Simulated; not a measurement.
Problem. The table gives one normalised radial function P(r) = r R(r) of Ac80+ in [He] 2s1 2p5 3p1 (r in bohr). All-electron calculation, scalar-relativistic Kohn-Sham, SCAN, spin-polarised, spherical densities, finite nucleus; open shells are filled with parallel spins first (spin-orbit coupling, left out, can overturn this in heavy ions); meta-GGA in the generalised Kohn-Sham scheme; Fermi nuclear charge, rms radius 5.6697 fm. Program: a radial shooting solver on a logarithmic mesh with Libxc functionals.

r           P
0.0005648  1.8742
0.0006267  2.0191
0.0007009  2.1860
0.0007777  2.3514
0.000863   2.5272
0.0009653  2.7285
0.001071   2.9268
0.001188   3.1361
0.001319   3.3563
0.001475   3.6056
0.001637   3.8479
0.001816   4.0998
0.002031   4.3810
0.002254   4.6498
0.002501   4.9243
0.002797   5.2240
0.003104   5.5031
0.003444   5.7799
0.003821   6.0506
0.004274   6.3302
0.004743   6.5734
0.005263   6.7950
0.005886   7.0023
0.006531   7.1586
0.007247   7.2728
0.008106   7.3406
0.008995   7.3449
0.009981   7.2864
0.01107    7.1597
0.01239    6.9430
0.01374    6.6657
0.01525    6.3174
0.01706    5.8654
0.01893    5.3834
0.021      4.8534
0.02349    4.2450
0.02607    3.6631
0.02892    3.0833
0.03209    2.5251
0.0359     1.9693
0.03983    1.5095
0.0442     1.1143
0.04943    0.7668
0.05485    0.5164
0.06086    0.3303
0.06808    0.1914
0.07554    0.1080
0.08382    0.0566
0.093      0.0275
0.104      0.0114
0.1154     0.0046
0.1281     0.0016
0.1433     0.0005
0.159      0.0001
0.1764     0.0000
0.1973     0.0000
0.2189     0.0000
0.2429     0.0000
0.2695     0.0000
0.3015     0.0000
0.3345     0.0000
0.3712     0.0000
0.4151     0.0000
0.4606     0.0000

Which n and l does it have? It may be an empty orbital.

Solution. n = 1, l = 0: the number of nodes gives n - l - 1 = 0, the rise at small r (about r^(l+1), flatter next to the nucleus through relativity) gives l, and the extent must fit the shell. The curve is that of 1s up; the table hardly tells the two spins apart. 1s up: eigenvalue -116032 eV, 0 radial nodes, <r> = 0.0143 bohr, 90 % of the charge inside 0.0264 bohr.

Time and hardware: the run behind this needed 0.11 s of wall time on one thread of AMD EPYC 7R43. The host was shared with other jobs.
